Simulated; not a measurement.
Program: an electronic-structure code. Geometries: PBE0-D4/def2-TZVP. ΔE: electronic, gas phase. CCSD(T)/CBS is the MP2 limit (def2-TZVPP, def2-QZVPP) plus CCSD(T) − MP2 in def2-TZVPP, frozen cores. Functionals use def2-TZVPP. B3LYP here is the variant with VWN-RPA as its local correlation; programs differ in this. Elements past krypton have def2 core potentials. For Te outer-core shells are correlated without core-valence functions, which leaves a few kJ/mol of doubt a bond. Each species was taken in one conformer, which may not be the lowest.

Reaction (redistribution): `C[SiH2]C[SiH2]F` + `[CH3][AlH][Te][SiH3]` → `C[SiH2][Te][SiH3]` + `[CH3][AlH][CH2][SiH2]F`

(1) Is it downhill or uphill in electronic energy at CCSD(T)/CBS, and by how much? (Best estimate.)

(2) What do these levels give: ωB97X-V, ωB97M-V, B2PLYP, PBE, PBE0, B3LYP, HF/def2-TZVPP, SCS-MP2/def2-TZVPP, CCSD(T)/def2-TZVPP, MP2/def2-QZVPP, SCS-MP2/def2-QZVPP, CCSD/CBS(def2)? (An estimate is asked.)

Largest T1 diagnostic among the species: 0.011.

Answers

(1) Computed: Uphill: ΔE = +0.56 eV.

(2) Computed: ωB97X-V 0.55, ωB97M-V 0.55, B2PLYP 0.56, PBE 0.52, PBE0 0.55, B3LYP 0.54, HF/def2-TZVPP 0.64, SCS-MP2/def2-TZVPP 0.58, CCSD(T)/def2-TZVPP 0.59, MP2/def2-QZVPP 0.56, SCS-MP2/def2-QZVPP 0.57, CCSD/CBS(def2) 0.56 eV.

From PBE to PBE0 (25 % exact exchange), in def2-TZVPP and without D4, ΔE moves by +0.03 eV. In def2-TZVPP, CCSD(T) changes the Hartree–Fock value by −0.05 eV (the triples alone add −0.01 eV) and MP2 changes it by −0.06 eV.

Wall-clock times of runs on species here (11 to 14 atoms): PBE0-D4/def2-TZVPP single point (4 runs), 3.4 to 5.5 s each; wB97X-V/def2-TZVPP single point (4 runs), 7.5 to 13 s each; PBE0-D4/def2-TZVP relaxation (4 runs), 18 to 82 s each; CCSD(T)/def2-TZVPP single point (4 runs), 4.1 to 6.8 min each. They ran on 4 threads of Arm Neoverse V1 or Intel Xeon Platinum 8488C (where recorded). Some hosts were shared with other jobs. The program was a development build.
